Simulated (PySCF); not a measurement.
Screening by computed properties: pick the candidate that meets the target.

Species are written as SMILES; each is one conformer at its optimised geometry, gas phase, non-relativistic unless stated. Electronic properties by PySCF.

The conformers computed, where there is a choice (atom-mapped SMILES and torsion angles):
- `[CH3:1][C@H:2]([OH:3])[C:4](=[O:5])[O:6][CH:7]1[CH2:8][CH2:9]1`: C1–C2–C4–O5 103°, C2–C4–O6–C7 177°, C4–O6–C7–C8 130°, H–O3–C2–C1 -94°
- `[O:1]=[CH:2][O:3]/[CH:4]=[C:5]1\[SiH2:6][CH2:7][S:8]1`: O1–C2–O3–C4 0°, C2–O3–C4–C5 0°
- `[CH3:1][CH2:2][CH2:3][Si@@H:4]([SiH2:5][CH3:6])[C:7]([F:8])([F:9])[F:10]`: C1–C2–C3–Si4 -178°, C2–C3–Si4–Si5 -179°, C3–Si4–Si5–C6 176°, C3–Si4–C7–F8 -56°
- `[CH2:1]=[CH:2][P@+:3]1([CH3:4])[CH2:5][C@@H:6]([CH3:7])[CH2:8]1`: C1–C2–P3–C4 -172°
- `[CH2:1]=[CH:2][P@H+:3]([CH2:4][SiH3:5])[CH2:6][CH2:7][CH3:8]`: C1–C2–P3–C4 -111°, C2–P3–C4–Si5 176°, C2–P3–C6–C7 -47°, P3–C6–C7–C8 -58°
- `[CH2:1]=[C:2]([CH2:3][O:4][CH3:5])[O:6][C:7]([CH3:8])=[O:9]`: C1–C2–C3–O4 -138°, C2–C3–O4–C5 -166°, C1–C2–O6–C7 -143°, C2–O6–C7–C8 -168°
- `[CH3:1]/[CH:2]=[CH:3]\[Si@@H:4]([C:5]#[N:6])[CH:7]=[O:8]`: C2–C3–Si4–C5 56°, C3–Si4–C7–O8 10°

**Question.** Wanted: smallest rotational constant below 0.6 GHz (GFN2-xTB) and HOMO–LUMO gap above 7.3 eV (PBE0/pcSseg-1), at GFN2-xTB geometries. Which candidate meets both?
A. `FC1=CC=C(F)C2=CC=CC=C12`
B. `FC1=CC(F)=C(F)C=C1F`
C. `C[C@H](O)C(=O)OC1CC1`
D. `C=C[P@H+](C[SiH3])CCC`
E. `[SiH2]1/C(SC1)=C\OC=O`
F. `C=C[P@+]1(C)C[C@@H](C)C1`
G. `CCC[Si@@H]([SiH2]C)C(F)(F)F`

**Answer.** G. Computed values:
| species | smallest rotational constant | HOMO–LUMO gap |
| --- | --- | --- |
| CCC[Si@@H]([SiH2]C)C(F)(F)F | 0.447 GHz | 8.13 eV |
| FC1=CC=C(F)C2=CC=CC=C12 | 0.575 GHz | 5.01 eV |
| C=C[P@H+](C[SiH3])CCC | 0.640 GHz | 7.47 eV |
| FC1=CC(F)=C(F)C=C1F | 0.709 GHz | 6.35 eV |
| C[C@H](O)C(=O)OC1CC1 | 0.784 GHz | 7.91 eV |
| [SiH2]1/C(SC1)=C\OC=O | 0.836 GHz | 4.86 eV |
| C=C[P@+]1(C)C[C@@H](C)C1 | 1.020 GHz | 7.06 eV |

**Question.** Wanted: HOMO energy between -7 eV and -6.3 eV (PBE0/pcSseg-1) and dipole moment below 2 D (PBE0/pcSseg-1), at GFN2-xTB geometries. Which candidate meets both?
A. `C=C(COC)OC(C)=O`
B. `FC1=CC=C(F)C2=CC=CC=C12`
C. `C/C=C\[Si@@H](C#N)C=O`
D. `O=CO/C=C1\[SiH2]CS1`
E. `C[C@H](O)C(OC1CC1)=O`
F. `CCC[Si@@H]([SiH2]C)C(F)(F)F`

**Answer.** B. Computed values:
```csv
species,HOMO energy,dipole moment
CCC[Si@@H]([SiH2]C)C(F)(F)F,-8.30 eV,2.51 D
C[C@H](O)C(OC1CC1)=O,-7.82 eV,3.09 D
C/C=C\[Si@@H](C#N)C=O,-7.44 eV,3.31 D
C=C(COC)OC(C)=O,-7.20 eV,0.89 D
FC1=CC=C(F)C2=CC=CC=C12,-6.50 eV,0.60 D
O=CO/C=C1\[SiH2]CS1,-6.07 eV,1.79 D
```

Run times: 9 timed runs behind this (PBE0/pcSseg-1 NMR shielding; inputs of 12 to 24 atoms) took 22 s to 2.1 min of wall time each (median 47 s), on one thread of various Arm Neoverse and Intel Xeon processors (where recorded). Some hosts were shared with other jobs.
